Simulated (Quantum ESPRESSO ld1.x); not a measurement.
Species: Es III. Configuration: [Rn] 5f11. Method: Dirac Kohn-Sham, revPBE, spin-unpolarised, spherical densities, point nucleus; open shells are shared between the two j in proportion to 2j + 1; computed with ld1.x of Quantum ESPRESSO 7.5.

Normalised radial functions P(r) = r R(r) (large component), r in bohr:

r           6s1/2    6p3/2    5f5/2
0.001423   0.1046   0.0029   0.0000
0.001913   0.1198   0.0050   0.0000
0.002572   0.1338   0.0084   0.0000
0.00343    0.1434   0.0137   0.0000
0.004612   0.1455   0.0223   0.0000
0.006201   0.1339   0.0357   0.0000
0.008336   0.1025   0.0554   0.0001
0.01121    0.0458   0.0824   0.0004
0.01495   -0.0333   0.1146   0.0010
0.0201    -0.1269   0.1478   0.0027
0.02702   -0.2008   0.1666   0.0072
0.03633   -0.2040   0.1474   0.0183
0.04884   -0.0915   0.0664   0.0435
0.06567    0.1185  -0.0728   0.0959
0.08759    0.2870  -0.2015   0.1873
0.1178     0.2234  -0.2050   0.3259
0.1583    -0.1212  -0.0029   0.4730
0.2129    -0.4092   0.2636   0.5301
0.2862    -0.1908   0.2685   0.3706
0.3848     0.3945  -0.1027  -0.0463
0.5132     0.5642  -0.4471  -0.5628
0.69      -0.0601  -0.2868  -0.9435
0.9276    -0.8547   0.3223  -1.0010
1.247     -1.0552   0.8214  -0.8042
1.677     -0.7028   0.8675  -0.5269
2.254     -0.2836   0.5776  -0.2881
3.007     -0.0701   0.2613  -0.1329
4.043     -0.0089   0.0738  -0.0474
5.435     -0.0005   0.0114  -0.0116

6s1/2: eigenvalue -72.293 eV, 5 radial nodes at r = 0.0134, 0.0561, 0.145, 0.316, 0.676 bohr, <r> = 1.28 bohr, 90 % of the charge inside 1.82 bohr. 6p3/2: eigenvalue -35.825 eV, 4 radial nodes at r = 0.0568, 0.159, 0.360, 0.802 bohr, <r> = 1.70 bohr, 90 % of the charge inside 2.46 bohr. 5f5/2: eigenvalue -19.757 eV, 1 radial node at r = 0.375 bohr, <r> = 1.13 bohr, 90 % of the charge inside 1.82 bohr.

Time and hardware: the calculation behind this took 1.8 s on one thread (processor not recorded).
